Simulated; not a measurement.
Program: an electronic-structure code. Geometries: PBE0-D4/def2-TZVP. ΔE: electronic, gas phase. CBS: MP2 limit from def2 TZ/QZ plus the TZ coupled-cluster correction, frozen cores. Functionals use def2-TZVPP. B3LYP here is the variant with VWN-RPA as its local correlation; programs differ in this. For Se outer-core shells are correlated without core-valence functions, which leaves a few kJ/mol of doubt a bond. Scalar relativity is left out up to krypton. Each species was taken in one conformer, which may not be the lowest.

Consider the cleavage of the Si–Si bond: `C=C1[Se][SiH]1[SiH3]` + `BN[SiH2]Cl` → `BN([SiH3])[SiH2]Cl` + `C=C1[SiH2][Se]1`.

`C=C1[Se][SiH]1[SiH3]`:

Z-matrix (Å, degrees):
```
Si
Si 1 2.329
C 1 1.817 2 119.0
Se 1 2.267 2 116.2 3 -63.3
H 1 1.485 2 117.3 3 152.0
H 2 1.488 1 110.5 3 -96.2
H 2 1.486 1 109.6 3 143.9
H 2 1.484 1 107.9 3 24.0
C 3 1.321 1 152.4 2 76.2
H 9 1.085 3 120.0 1 0.5
H 9 1.085 3 122.7 1 -179.7
```

`BN[SiH2]Cl`:

Cartesian coordinates in Å:
```
B -1.202 0.974 0.330
N -0.418 -0.178 0.495
Si 0.904 -0.651 -0.516
Cl 2.702 -0.361 0.436
H -0.964 1.705 -0.587
H -2.090 1.199 1.099
H -0.631 -0.774 1.283
H 0.824 -2.099 -0.809
H 0.875 0.185 -1.731
```

`BN([SiH3])[SiH2]Cl`:

Z-matrix (Å, degrees):
```
Si
N 1 1.762
H 1 1.482 2 109.6
H 1 1.485 2 107.5 3 -119.5
H 1 1.482 2 110.3 3 121.0
Si 2 1.734 1 121.2 3 126.2
B 2 1.412 1 117.6 3 -55.9
Cl 6 2.055 2 109.9 1 66.7
H 6 1.476 2 109.3 1 -174.2
H 6 1.479 2 110.1 1 -50.2
H 7 1.198 2 120.3 1 -178.1
H 7 1.201 2 119.0 1 2.1
```

`C=C1[SiH2][Se]1`:

```xyz
8

C    -0.737    0.803   -1.185
C     0.057    0.145   -0.359
Si    0.432   -0.701    1.196
Se    1.913   -0.446   -0.480
H    -0.415    1.141   -2.164
H    -1.758    1.025   -0.893
H     0.626    0.084    2.434
H    -0.119   -2.051    1.451
```

Question: Is it downhill or uphill in electronic energy at CCSD(T)/CBS, and by how much? (Estimate.)

Answer: the program gave: Downhill: ΔE = -29.9 kJ/mol.

Question: What do these levels give: PBE-D4, r2SCAN-D4, B3LYP-D4, PBE, r2SCAN, HF/def2-TZVPP, SCS-MP2/def2-TZVPP, HF/def2-QZVPP, SCS-MP2/def2-QZVPP, HF/CBS(def2), MP2/CBS(def2), CCSD/CBS(def2)? (Estimate.)

Answer: Computed: PBE-D4 -8.5, r2SCAN-D4 -21.3, B3LYP-D4 -26.0, PBE -5.5, r2SCAN -20.7, HF/def2-TZVPP -39.3, SCS-MP2/def2-TZVPP -38.0, HF/def2-QZVPP -41.0, SCS-MP2/def2-QZVPP -38.2, HF/CBS(def2) -41.2, MP2/CBS(def2) -35.8, CCSD/CBS(def2) -31.5 kJ/mol.

Largest T1 diagnostic among the species: 0.013.

In def2-TZVPP, CCSD(T) changes the Hartree–Fock value by +9.2 kJ/mol (the triples alone add +1.5 kJ/mol) and MP2 changes it by +3.3 kJ/mol. From PBE to PBE0 (25 % exact exchange), in def2-TZVPP and without D4, ΔE moves by −6.8 kJ/mol. The D4 term adds −4.9 kJ/mol with B3LYP and −2.4 kJ/mol with PBE0; it sums over pairs of atoms, weighted by their polarisabilities, and B3LYP, whose exchange is more repulsive, gets the larger term.

Wall-clock times of runs on species here (8 to 12 atoms): PBE-D4/def2-TZVPP single point (4 runs), 1.6 to 4.3 s each; PBE0-D4/def2-TZVPP single point (4 runs), 1.8 to 6 s each; B3LYP-D4/def2-TZVPP single point (4 runs), 2.8 to 8.5 s each; MP2/def2-QZVPP single point (4 runs), 10 to 40 s each; PBE0-D4/def2-TZVP vibrational analysis (3 runs), 60 s to 3.5 min each; CCSD(T)/def2-TZVPP single point (4 runs), 32 s to 5.4 min each. They ran on 2 to 4 threads of Arm Neoverse V1 or Arm Neoverse V2 (where recorded). Some hosts were shared with other jobs. The program was a development build.
